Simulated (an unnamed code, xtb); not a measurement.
One start, two levels: HfCl4, start shape: square planar.

```xyz
5

Hf     0.0000     0.0000     0.0000
Cl    -0.1434     1.9994    -1.8353
Cl    -2.5808     0.4682     0.7118
Cl     0.1434    -1.9994     1.8353
Cl     2.5808    -0.4682    -0.7118
```
Charge 0, spin multiplicity 1.

With GFN2-xTB in xtb 6.7.1 the first stationary point (minimum) lies 129.7 kJ/mol below the start; the intended bonds are there, in a shape that is square planar; point group D4h.

Q: What does PBE0/def2-TZVP with def2 ECPs, restricted in the unnamed code give from the same start?

A: The same connectivity: the first stationary point (first-order saddle, 109i cm⁻¹; D4h, square planar, probably held by the symmetry of the start) lies 281.9 kJ/mol below the start; after following the imaginary mode down by a further 213.3 kJ/mol, the intended bonds are there, in a shape that is tetrahedral; point group Td.
Bonds (Å): Hf1–Cl2 2.319, Hf1–Cl3 2.319, Hf1–Cl4 2.319, Hf1–Cl5 2.319; angles (°): Cl2–Hf1–Cl3 109.5, Cl2–Hf1–Cl4 109.5, Cl2–Hf1–Cl5 109.5, Cl3–Hf1–Cl4 109.5, Cl3–Hf1–Cl5 109.5, Cl4–Hf1–Cl5 109.5. Spin–orbit coupling is left out, which matters for heavy atoms. Bonds are judged by distance (1.2 times the sum of covalent radii, 1.32 for bridging hydrogen, 1.5 where pieces are held stiffly; atoms across a flat four-ring of two O, N, S or halogen bridges, and doubly bridged s-block atoms, are not joined).
